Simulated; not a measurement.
Results of a calculation; reference values are marked as such.
All-electron atom: neutral polonium in [Hg] 6p4.

Level of theory: scalar-relativistic Kohn-Sham, BP86, spin-polarised, spherical densities, finite nucleus; open shells are filled with parallel spins first (spin-orbit coupling, left out, can overturn this in heavy ions); Fermi nuclear charge, rms radius 5.5628 fm (a radial shooting solver on a logarithmic mesh with Libxc functionals).

Energy parts (hartree):
part                       energy
total                 -22187.8776
kinetic                25237.0300
electron-nucleus      -55508.7363
Hartree                 8488.9577
exchange-correlation    -405.1289

Orbitals (lengths in bohr, moments of r in powers of bohr; r(90%) holds 90 % of the orbital's charge):
1s up: occ. 1; eigenvalue (hartree) -3425.810; <1/r> 105.2; <r^4> 3.136e-07; r(90%) 0.0285
1s down: occ. 1; eigenvalue (hartree) -3425.808; <1/r> 105.2; <r^4> 3.136e-07; r(90%) 0.0285
2s up: occ. 1; eigenvalue (hartree) -618.3495; <1/r> 24.73; <r^4> 0.00004478; r(90%) 0.102
2s down: occ. 1; eigenvalue (hartree) -618.3491; <1/r> 24.73; <r^4> 0.00004478; r(90%) 0.102
2p up: occ. 3; eigenvalue (hartree) -527.6992; <1/r> 21.54; <r^4> 0.00003775; r(90%) 0.0974
2p down: occ. 3; eigenvalue (hartree) -527.6985; <1/r> 21.54; <r^4> 0.00003775; r(90%) 0.0974
3s up: occ. 1; eigenvalue (hartree) -150.0834; <1/r> 9.162; <r^4> 0.001599; r(90%) 0.248
3s down: occ. 1; eigenvalue (hartree) -150.0827; <1/r> 9.162; <r^4> 0.001599; r(90%) 0.248
3p up: occ. 3; eigenvalue (hartree) -124.2598; <1/r> 8.242; <r^4> 0.001804; r(90%) 0.256
3p down: occ. 3; eigenvalue (hartree) -124.2591; <1/r> 8.242; <r^4> 0.001804; r(90%) 0.256
3d up: occ. 5; eigenvalue (hartree) -98.65419; <1/r> 7.718; <r^4> 0.001385; r(90%) 0.240
3d down: occ. 5; eigenvalue (hartree) -98.65355; <1/r> 7.718; <r^4> 0.001385; r(90%) 0.240
4s up: occ. 1; eigenvalue (hartree) -34.90295; <1/r> 3.958; <r^4> 0.03433; r(90%) 0.530
4s down: occ. 1; eigenvalue (hartree) -34.90189; <1/r> 3.958; <r^4> 0.03433; r(90%) 0.530
4p up: occ. 3; eigenvalue (hartree) -26.43935; <1/r> 3.546; <r^4> 0.04632; r(90%) 0.572
4p down: occ. 3; eigenvalue (hartree) -26.43822; <1/r> 3.546; <r^4> 0.04632; r(90%) 0.572
4d up: occ. 5; eigenvalue (hartree) -16.86918; <1/r> 3.193; <r^4> 0.06128; r(90%) 0.616
4d down: occ. 5; eigenvalue (hartree) -16.86791; <1/r> 3.193; <r^4> 0.06127; r(90%) 0.616
4f up: occ. 7; eigenvalue (hartree) -6.36634; <1/r> 2.814; <r^4> 0.09145; r(90%) 0.677
4f down: occ. 7; eigenvalue (hartree) -6.36491; <1/r> 2.814; <r^4> 0.09141; r(90%) 0.677
5s up: occ. 1; eigenvalue (hartree) -6.31553; <1/r> 1.693; <r^4> 0.7676; r(90%) 1.15
5s down: occ. 1; eigenvalue (hartree) -6.31251; <1/r> 1.693; <r^4> 0.7672; r(90%) 1.15
5p up: occ. 3; eigenvalue (hartree) -3.90500; <1/r> 1.454; <r^4> 1.342; r(90%) 1.32
5p down: occ. 3; eigenvalue (hartree) -3.90203; <1/r> 1.454; <r^4> 1.337; r(90%) 1.32
5d up: occ. 5; eigenvalue (hartree) -1.22510; <1/r> 1.115; <r^4> 4.258; r(90%) 1.76
5d down: occ. 5; eigenvalue (hartree) -1.21765; <1/r> 1.120; <r^4> 4.134; r(90%) 1.75
6s up: occ. 1; eigenvalue (hartree) -0.64042; <1/r> 0.6236; <r^4> 35.27; r(90%) 3.00
6s down: occ. 1; eigenvalue (hartree) -0.60473; <1/r> 0.6299; <r^4> 34.70; r(90%) 2.99
6p up: occ. 3; eigenvalue (hartree) -0.22804; <1/r> 0.4533; <r^4> 134.2; r(90%) 4.19
6p down: occ. 1; eigenvalue (hartree) -0.18743; <1/r> 0.4489; <r^4> 152.7; r(90%) 4.32

The highest occupied level is 6p down at -5.100 eV. Spin moment in Bohr magnetons: 2. The density falls to 0.001 e/bohr^3 at r = 4.72 bohr. For comparison, the ionisation energy in NIST's Atomic Spectra Database is 8.418 eV (measured). In exact Kohn-Sham theory the highest level is minus the ionisation energy, but local and semilocal functionals leave it too shallow, through self-interaction and a potential that decays too fast; potentials with the right tail come closer. Summed over all electrons, <r^2> = 75.99 bohr^2, which gives a Langevin (diamagnetic) susceptibility term of -60.2 x 10^-6 cm^3/mol.

Cost: the calculation behind this took 0.34 s (wall time) on one thread (processor not recorded).
